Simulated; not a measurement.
Species: Md V. Configuration: [Hg] 5f11 6p4 6d2 (not the ground configuration).

Method: non-relativistic Kohn-Sham, LDA (Slater exchange, Perdew-Wang correlation), spin-unpolarised, spherical densities, point nucleus; relativity is left out, which matters for an element this heavy; computed with a radial shooting solver on a logarithmic mesh with Libxc functionals.

Energy parts (Ry):
part                        energy
total                  -64037.5867
kinetic                 64021.7262
electron-nucleus      -151643.1510
Hartree                 24573.4078
exchange-correlation     -989.5697

Orbitals (lengths in bohr, moments of r in powers of bohr):
| orbital | occ. | eigenvalue (Ry) | <r> |
|---|---|---|---|
| 1s | 2 | -8961.780 | 0.01497 |
| 2s | 2 | -1587.090 | 0.06242 |
| 2p | 6 | -1540.881 | 0.05257 |
| 3s | 2 | -414.8244 | 0.1543 |
| 3p | 6 | -391.6614 | 0.1459 |
| 3d | 10 | -348.2334 | 0.1259 |
| 4s | 2 | -112.1812 | 0.3240 |
| 4p | 6 | -101.1207 | 0.3218 |
| 4d | 10 | -80.35716 | 0.3146 |
| 4f | 14 | -51.27555 | 0.2954 |
| 5s | 2 | -27.38519 | 0.6506 |
| 5p | 6 | -22.82980 | 0.6722 |
| 5d | 10 | -14.69865 | 0.7287 |
| 5f | 11 | -4.93030 | 0.9304 |
| 6s | 2 | -6.32138 | 1.418 |
| 6p | 4 | -4.96025 | 1.556 |
| 6d | 2 | -2.90182 | 1.985 |

The highest occupied level is 6d at -39.481 eV. The electron density at the nucleus is 7.451e+05 e/bohr^3. Virial ratio -V/T = 2.00025.

Timing: the run behind this took 0.19 s on one thread of Arm Neoverse N1. The host was shared, so the time is rough.
